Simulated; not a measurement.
Gd25+, 39 electrons, occupied as [Ar] 3d10 4s1 4p6 4d3 4f1 (not the ground configuration).

All-electron calculation, scalar-relativistic Kohn-Sham, BLYP, spin-polarised, spherical densities, finite nucleus; open shells are filled with parallel spins first (spin-orbit coupling, left out, can overturn this in heavy ions); Fermi nuclear charge, rms radius 5.1569 fm. Program: a radial shooting solver on a logarithmic mesh with Libxc functionals.

Energy parts (Ry):
part                       energy
total                 -21943.5913
kinetic                23601.0969
electron-nucleus      -51175.4440
Hartree                 6070.0449
exchange-correlation    -439.2891

Orbitals (lengths in bohr, moments of r in powers of bohr; r(max) is where P^2 peaks):
| orbital | occ. | eigenvalue (Ry) | r(max) |
|---|---|---|---|
| 1s up | 1 | -3741.657 | 0.01392 |
| 1s down | 1 | -3741.599 | 0.01392 |
| 2s up | 1 | -667.1034 | 0.07899 |
| 2s down | 1 | -666.8854 | 0.07898 |
| 2p up | 3 | -600.3004 | 0.06392 |
| 2p down | 3 | -600.1199 | 0.06392 |
| 3s up | 1 | -191.8670 | 0.2235 |
| 3s down | 1 | -191.6530 | 0.2235 |
| 3p up | 3 | -171.1610 | 0.2191 |
| 3p down | 3 | -170.9360 | 0.2191 |
| 3d up | 5 | -144.1354 | 0.1788 |
| 3d down | 5 | -143.8800 | 0.1788 |
| 4s up | 1 | -78.74062 | 0.4956 |
| 4s down | 0 | -77.88235 | 0.4954 |
| 4p up | 3 | -71.29878 | 0.5103 |
| 4p down | 3 | -70.45656 | 0.5102 |
| 4d up | 3 | -61.19827 | 0.5120 |
| 4d down | 0 | -60.37865 | 0.5121 |
| 4f up | 1 | -50.36153 | 0.4516 |
| 4f down | 0 | -49.61995 | 0.4490 |

The highest occupied level is 4f up at -685.20 eV. The configuration is held as typed, so some empty levels lie below it. Summed over all electrons, <r^2> = 4.677 bohr^2, which gives a Langevin (diamagnetic) susceptibility term of -3.7 x 10^-6 cm^3/mol. The electron density at the nucleus is 6.567e+05 e/bohr^3 (large components only). The density falls to 0.001 e/bohr^3 at r = 1.39 bohr.

The calculation behind this needed 0.19 s on one thread (processor not recorded).
